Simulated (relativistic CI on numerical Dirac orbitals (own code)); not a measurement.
Method of calculation: Dirac-Coulomb-Breit CI, orbitals from a KLI potential per configuration, model QED, unscaled Slater integrals (own radial code, finite nucleus).

Configurations in the expansion (outside the closed core 1s2): 2s, 2p, 3s, 3p, 3d, 4s, 4p, 4d, 4f, 5s, 5p, 5d, 5f, 5g, 6s, 6p, 6d. Levels of other configurations are missing.

At this charge energies of transitions that change n are usually good to better than 1 %, and those within a shell (Δn = 0) to a few per cent.

Outline of the computed level scheme of Lv CXIV. Lowest level of each configuration: 2s 2S_1/2 at 0.0 eV; 2p 2P°_1/2 at 208.1 eV; 3s 2S_1/2 at 35628.3 eV; 3p 2P°_1/2 at 35660.3 eV; 3d 2D_3/2 at 39946.2 eV; 4s 2S_1/2 at 47360.3 eV; 4p 2P°_1/2 at 47370.2 eV; 4d 2D_3/2 at 49134.5 eV; 4f 2F°_5/2 at 49501.8 eV.

Some strong electric-dipole decays among the lowest 15 levels: 3d 2D_3/2 → 2p 2P°_1/2 (1.2e+16 s⁻¹); 3d 2D_5/2 → 2p 2P°_3/2 (1.1e+16 s⁻¹); 3p 2P°_1/2 → 2s 2S_1/2 (7.5e+15 s⁻¹); 4d 2D_3/2 → 2p 2P°_1/2 (4.8e+15 s⁻¹); 4d 2D_5/2 → 2p 2P°_3/2 (3.5e+15 s⁻¹); 3s 2S_1/2 → 2p 2P°_3/2 (2.9e+15 s⁻¹); 4p 2P°_1/2 → 2s 2S_1/2 (2.9e+15 s⁻¹); 4f 2F°_5/2 → 3d 2D_3/2 (2.4e+15 s⁻¹).

The run behind this took 1.6 s (wall time) on one thread (processor not recorded).
